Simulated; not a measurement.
Valence configurations of U (all share [Rn]). Method: Dirac Kohn-Sham, LDA (Slater exchange, Perdew-Wang correlation), spin-unpolarised, spherical densities, finite nucleus; open shells fill j = l - 1/2 first; Fermi nuclear charge, rms radius 5.8571 fm; computed with a radial shooting solver on a logarithmic mesh with Libxc functionals. Energies are relative to 5f3 6d1 7s2; eigenvalues in eV.

[
 {"valence": "5f3 6d1 7s2", "E (eV)": "0.000", "e(5f5/2)": "-3.530", "e(6d3/2)": "-2.677", "e(7p1/2)": "-", "e(7s1/2)": "-4.327"},
 {"valence": "5f4 7s2", "E (eV)": "0.080", "e(5f5/2)": "-1.048", "e(6d3/2)": "-", "e(7p1/2)": "-", "e(7s1/2)": "-3.965"},
 {"valence": "5f3 6d1 7s1.5 7p0.5", "E (eV)": "1.348", "e(5f5/2)": "-4.034", "e(6d3/2)": "-3.077", "e(7p1/2)": "-1.919", "e(7s1/2)": "-4.643"},
 {"valence": "5f2.5 6d1 7s2 7p0.5", "E (eV)": "1.447", "e(5f5/2)": "-6.064", "e(6d3/2)": "-3.817", "e(7p1/2)": "-2.107", "e(7s1/2)": "-5.024"},
 {"valence": "5f3 6d2 7s1", "E (eV)": "1.753", "e(5f5/2)": "-2.617", "e(6d3/2)": "-2.134", "e(7p1/2)": "-", "e(7s1/2)": "-3.979"},
 {"valence": "5f4 7s1 7p1", "E (eV)": "2.601", "e(5f5/2)": "-2.000", "e(6d3/2)": "-", "e(7p1/2)": "-2.002", "e(7s1/2)": "-4.583"},
 {"valence": "5f2 6d1 7s2 7p1", "E (eV)": "3.991", "e(5f5/2)": "-8.780", "e(6d3/2)": "-5.018", "e(7p1/2)": "-2.532", "e(7s1/2)": "-5.707"},
 {"valence": "5f5 6d1", "E (eV)": "5.914", "e(5f5/2)": "-0.153", "e(6d3/2)": "-2.038", "e(7p1/2)": "-", "e(7s1/2)": "-"},
 {"valence": "5f1 6d3 7s2", "E (eV)": "6.189", "e(5f5/2)": "-9.744", "e(6d3/2)": "-4.229", "e(7p1/2)": "-", "e(7s1/2)": "-4.929"},
 {"valence": "5f6", "E (eV)": "8.012", "e(5f5/2)": "-0.261", "e(6d3/2)": "-", "e(7p1/2)": "-", "e(7s1/2)": "-"}
]

NIST lists [Rn] 5f3 6d1 7s2 as the ground configuration; this level of theory agrees among the configurations tried. The energies are those of spherical spin-averaged densities, not of single terms.

Timing: 10 timed runs behind this needed 0.2 to 1.7 s of wall time each (median 0.23 s), on one thread (processor not recorded).
